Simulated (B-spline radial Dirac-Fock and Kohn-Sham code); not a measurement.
**The M5-N45N45 Auger spectrum of Cm**

System: atomic curium in the configuration [Rn] 5f7 6d3 (an excited configuration).

Input file task.json (cfg lists n, l and occupation; rrms is the nuclear radius in fm):

```json
{"items": [{
  "Z": 96,
  "q": 0,
  "cfg": [[1, 0, 2], [2, 0, 2], [2, 1, 6], [3, 0, 2], [3, 1, 6], [3, 2, 10], [4, 0, 2], [4, 1, 6], [4, 2, 10], [4, 3, 14], [5, 0, 2], [5, 1, 6], [5, 2, 10], [5, 3, 7], [6, 0, 2], [6, 1, 6], [6, 2, 3]],
  "A": 247,
  "rrms": 5.8153,
  "do": ["binding", "quiet", "double"]
}]}
```

Run with: `python xray_run.py task.json out`

Calculated with a radial atomic solver, using multi-electron Dirac-Fock with separately optimised hole states, Breit and Lamb-shift corrections added in first order. The two-hole levels come from diagonalising the Coulomb interaction among the jj configurations; intensities are independent-particle Coulomb rates. Kinetic energies are from the vacuum level. The model has no electron correlation. Open outer shells are spectators and are not coupled to the holes.

```tsv
kinetic energy (eV)	J	leading jj holes (weight)	leading LS term (weight)
2111.4	0	N4N4 (0.99)	³P0 (0.52)
2124.0	2	N4N4 (1.00)	³F2 (0.62)
2172.4	4	N4N5 (1.00)	¹G4 (0.85)
2173.2	1	N4N5 (1.00)	³P1 (1.00)
2175.4	2	N4N5 (1.00)	³P2 (0.51)
2180.4	3	N4N5 (1.00)	³F3 (1.00)
2217.8	0	N5N5 (0.99)	¹S0 (0.52)
2228.3	2	N5N5 (1.00)	¹D2 (0.49)
2232.8	4	N5N5 (1.00)	³F4 (0.85)
```

The intensity is shared as follows: 2232.8 eV 26.7 %, 2172.4 eV 21.4 %, 2228.3 eV 18.9 %, 2180.4 eV 10.4 %, 2175.4 eV 9.9 %, 2173.2 eV 6.4 %, 2217.8 eV 5.6 %, 2124.0 eV 0.5 %, 2111.4 eV 0.2 %.

The strongest line, by its leading LS label ³F4, lies at 2232.8 eV. The mean weight of the leading component is 1.00 in jj and 0.71 in LS coupling, so jj labels describe these levels better.
